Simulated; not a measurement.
Reaction (redistribution): `F[SiH2][S][GeH3]` + `C=C([SiH3])S` → `C=[C]([SiH3])[GeH3]` + `F[SiH2]SS`

Program: an electronic-structure code. Geometries: PBE0-D4/def2-TZVP. ΔE: electronic, gas phase. CCSD(T)/CBS adds triple-zeta CCSD(T) − MP2 to the extrapolated MP2 energy (def2 sets, frozen cores). DFT in def2-TZVPP. B3LYP here is the variant with VWN-RPA as its local correlation; programs differ in this. For Ge outer-core shells are correlated without core-valence functions, which leaves a few kJ/mol of doubt a bond. Scalar relativity is left out up to krypton. One conformer a species, not always the lowest.

Is it downhill or uphill in electronic energy at CCSD(T)/CBS, and by how much? (Best estimate.)

Computed: Uphill: ΔE = +64.4 kJ/mol.

What do these levels give: PBE-D4, B3LYP-D4, B2PLYP, r2SCAN, B3LYP, HF/def2-TZVPP, SCS-MP2/def2-TZVPP, CCSD(T)/def2-TZVPP, HF/def2-QZVPP, HF/CBS(def2), MP2/CBS(def2), CCSD/CBS(def2)? (Best estimate.)

The program gave: PBE-D4 66.9, B3LYP-D4 68.1, B2PLYP 69.1, r2SCAN 72.8, B3LYP 68.5, HF/def2-TZVPP 73.8, SCS-MP2/def2-TZVPP 68.9, CCSD(T)/def2-TZVPP 67.1, HF/def2-QZVPP 74.2, HF/CBS(def2) 74.3, MP2/CBS(def2) 68.2, CCSD/CBS(def2) 64.7 kJ/mol.

Largest T1 diagnostic among the species: 0.012.

Wall times of runs on species here (7 to 12 atoms): PBE-D4/def2-TZVPP single point (4 runs), 2.7 to 3.5 s each; CCSD(T)/def2-TZVPP single point (4 runs), 55 s to 3.4 min each. They ran on 2 to 4 threads of various Arm Neoverse and Intel Xeon processors. The hosts were shared, and the program was a development build.
